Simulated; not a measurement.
Values are calculated unless marked as measured or tabulated.
Excited configurations of Pa I: one electron is placed in a higher orbital outside [Rn] 5f2 7s2. The ground configuration is [Rn] 5f2 6d1 7s2. Code: a radial shooting solver on a logarithmic mesh with Libxc functionals. Model: scalar-relativistic Kohn-Sham, PBEsol, spin-polarised, spherical densities, finite nucleus; open shells are filled with parallel spins first (spin-orbit coupling, left out, can overturn this in heavy ions); Fermi nuclear charge, rms radius 5.6995 fm. Excitation = E - E(ground); binding = E(ion) - E, where the ion is the core of charge +1; n* = 1/sqrt(2 binding) in atomic units, and the quantum defect is n - n*.

outer orbital  excitation (eV)  binding (eV)     n*  quantum defect  eigenvalue (eV)
6f                       4.724         0.967  3.750           2.250           -0.458
7p                       1.749         3.942  1.858           5.142           -2.174
7d                       4.133         1.558  2.955           4.045           -0.793
7f                       5.008         0.683  4.463           2.537           -0.390

The Delta-SCF ionisation energy is 5.691 eV (NIST Atomic Spectra Database: 5.9 eV, semi-empirical). Self-interaction in the functional shifts the binding energies and quantum defects, so they are the method's values and not measured ones. Open shells are spherical and high-spin; term and fine-structure splittings are not resolved. Spin-orbit splitting is averaged out at the scalar-relativistic level.

Cost: 6 timed runs behind this took 0.36 to 0.56 s of wall time each (median 0.37 s), on one thread (processor not recorded).
